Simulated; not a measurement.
PBE exchange is replaced step by step with exact exchange (0 % is PBE, 25 % PBE0; no dispersion term), basis def2-TZVP. System: diborane 1,2-di Me (C₂H₁₀B₂). The state is a singlet with charge 0. Geometry: B3LYP-D4/def2-SVP.

Geometry of the singlet:

```xyz
14

B    -0.106   -0.770   -0.865
C    -1.653   -0.671   -0.549
H     0.303   -1.492   -1.741
H     0.627   -1.052    0.214
B     1.151    0.162    0.034
C     0.815    1.159    1.215
H     2.290   -0.019   -0.321
H     0.458    0.420   -1.076
H    -2.203   -0.347   -1.450
H    -1.911    0.017    0.271
H    -2.051   -1.668   -0.293
H     1.195    2.168    0.978
H     1.340    0.846    2.134
H    -0.256    1.247    1.451
```

```json
{"exact exchange (%)": "0", "HOMO (eV)": "-7.40", "LUMO (eV)": "-1.31", "gap (eV)": "6.09"}
{"exact exchange (%)": "5", "HOMO (eV)": "-7.68", "LUMO (eV)": "-1.10", "gap (eV)": "6.57"}
{"exact exchange (%)": "15", "HOMO (eV)": "-8.23", "LUMO (eV)": "-0.70", "gap (eV)": "7.53"}
{"exact exchange (%)": "25", "HOMO (eV)": "-8.79", "LUMO (eV)": "-0.30", "gap (eV)": "8.49"}
{"exact exchange (%)": "35", "HOMO (eV)": "-9.35", "LUMO (eV)": "0.10", "gap (eV)": "9.45"}
{"exact exchange (%)": "50", "HOMO (eV)": "-10.20", "LUMO (eV)": "0.69", "gap (eV)": "10.89"}
```

Problem. Estimate the row for 10 %.

Solution. 
```json
{"exact exchange (%)": "10", "HOMO (eV)": "-7.95", "LUMO (eV)": "-0.90", "gap (eV)": "7.05"}
```

Run times: 7 timed runs behind this (inputs of 14 atoms) took 1.2 to 1.4 s of wall time each (median 1.4 s), on 4 threads of Arm Neoverse V2. Launch command: `dft run in.yaml --threads 4 --pin off --events-out ev --progress --plain --max-ram 3916MiB`. The hosts were shared, and the program was a development build.
